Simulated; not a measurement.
Born–Oppenheimer molecular dynamics of CO + H5NSi (9 atoms, charge 0, multiplicity 1). It starts from a relaxed structure.

The calculation used RKS B3LYP-D4/6-31G.

* ensemble: NVT, Langevin thermostat
* time step: 1 fs
* steps asked: 166
* set temperature: 700 K
* friction: 0.05 /fs
* seed: 763236

Frames 10 fs apart, positions in Å.

Velocities at 40 fs (Å/ps):

```
C -5.72 -6.20 -0.72
O 4.16 2.27 -4.12
Si 3.29 -0.15 3.13
N 6.91 -2.47 0.38
H -23.97 -30.90 0.34
H -4.06 54.27 17.89
H 31.38 0.76 12.12
H 52.81 -19.52 -8.90
H -18.53 12.51 16.70
```

```xyz
9
Properties=species:S:1:pos:R:3 time_fs=40 energy_less_start_eV=0.381 T=574
C -0.042 -0.788 -2.447
O -0.747 -0.029 -3.000
Si 0.541 0.714 0.897
N -0.026 -0.983 0.610
H 1.667 1.310 -0.071
H -0.601 1.582 1.137
H 1.310 0.587 2.225
H -0.816 -1.233 -0.023
H 0.700 -1.693 0.806
9
Properties=species:S:1:pos:R:3 time_fs=50 energy_less_start_eV=0.248 T=540
C -0.083 -0.857 -2.498
O -0.714 -0.057 -3.013
Si 0.587 0.705 0.923
N -0.012 -0.963 0.619
H 1.459 1.162 -0.258
H -0.438 1.755 1.225
H 1.492 0.581 2.045
H -0.406 -1.331 -0.237
H 0.518 -1.703 1.062
9
Properties=species:S:1:pos:R:3 time_fs=60 energy_less_start_eV=0.343 T=302
C -0.058 -0.918 -2.562
O -0.726 -0.103 -3.044
Si 0.632 0.673 0.902
N -0.063 -0.957 0.611
H 1.292 1.244 -0.276
H -0.365 1.824 1.138
H 1.615 0.677 2.154
H -0.201 -1.218 -0.366
H 0.237 -1.660 1.255
9
Properties=species:S:1:pos:R:3 time_fs=70 energy_less_start_eV=0.385 T=622
C -0.089 -0.914 -2.628
O -0.775 -0.137 -3.090
Si 0.599 0.653 0.878
N -0.065 -0.907 0.563
H 1.202 1.149 -0.489
H -0.362 1.721 1.229
H 1.706 0.645 1.841
H -0.037 -1.386 -0.344
H 0.133 -1.606 1.215
9
Properties=species:S:1:pos:R:3 time_fs=80 energy_less_start_eV=0.499 T=503
C -0.024 -0.917 -2.730
O -0.825 -0.175 -3.172
Si 0.632 0.721 0.840
N -0.015 -0.914 0.569
H 1.231 0.859 -0.502
H -0.370 1.635 1.547
H 1.873 0.546 1.863
H -0.124 -1.330 -0.348
H -0.132 -1.496 1.352
9
Properties=species:S:1:pos:R:3 time_fs=90 energy_less_start_eV=0.276 T=807
C 0.016 -0.903 -2.873
O -0.846 -0.207 -3.205
Si 0.679 0.755 0.862
N 0.073 -0.908 0.594
H 1.151 1.377 -0.481
H -0.438 1.554 1.613
H 1.802 0.747 1.976
H -0.060 -1.325 -0.310
H -0.232 -1.547 1.304
9
Properties=species:S:1:pos:R:3 time_fs=100 energy_less_start_eV=0.399 T=702
C 0.061 -0.912 -2.990
O -0.853 -0.235 -3.187
Si 0.716 0.720 0.882
N 0.140 -0.940 0.578
H 1.024 1.658 -0.321
H -0.304 1.569 1.503
H 1.826 0.822 1.827
H 0.403 -1.298 -0.360
H -0.306 -1.548 1.285
9
Properties=species:S:1:pos:R:3 time_fs=110 energy_less_start_eV=0.642 T=289
C 0.095 -0.987 -3.082
O -0.824 -0.296 -3.126
Si 0.752 0.711 0.864
N 0.182 -0.902 0.496
H 0.702 1.375 -0.479
H -0.313 1.563 1.607
H 2.076 0.804 1.910
H 0.611 -1.555 -0.176
H -0.185 -1.435 1.352
9
Properties=species:S:1:pos:R:3 time_fs=120 energy_less_start_eV=0.289 T=455
C 0.123 -1.018 -3.060
O -0.833 -0.370 -3.084
Si 0.769 0.714 0.863
N 0.155 -0.945 0.509
H 1.232 1.217 -0.458
H -0.382 1.335 1.564
H 1.966 0.667 1.673
H 0.640 -1.647 -0.021
H -0.379 -1.324 1.291
9
Properties=species:S:1:pos:R:3 time_fs=130 energy_less_start_eV=0.278 T=517
C 0.138 -1.007 -2.987
O -0.892 -0.430 -3.014
Si 0.840 0.694 0.867
N 0.150 -0.990 0.453
H 1.371 1.411 -0.399
H -0.350 1.358 1.607
H 2.024 0.644 1.826
H 0.745 -1.676 -0.017
H -0.508 -1.411 1.116
9
Properties=species:S:1:pos:R:3 time_fs=140 energy_less_start_eV=0.339 T=337
C 0.087 -1.023 -2.980
O -0.880 -0.427 -2.966
Si 0.894 0.672 0.853
N 0.160 -1.006 0.404
H 1.346 1.462 -0.278
H -0.200 1.473 1.561
H 2.036 0.666 1.853
H 0.778 -1.583 -0.127
H -0.355 -1.559 1.076
9
Properties=species:S:1:pos:R:3 time_fs=150 energy_less_start_eV=0.323 T=768
C 0.107 -1.026 -2.987
O -0.861 -0.391 -2.912
Si 0.863 0.663 0.817
N 0.293 -0.952 0.471
H 1.342 1.509 -0.372
H -0.149 1.458 1.420
H 2.069 0.787 1.821
H 0.642 -1.537 -0.208
H -0.288 -1.425 1.188
```

Of the whole run (166 fs, mean temperature of the second half 556 K): The mean temperature of the second half is 21 % below the set value. A run of 0.17 ps of so small a system gives no equilibrium averages. Limits of this set-up: no polarisation functions.

Run time: 4.4 min on 1 thread of INTEL(R) XEON(R) PLATINUM 8581C CPU @ 2.10GHz (Emerald Rapids) (shared host), peak memory 0.13 GiB.
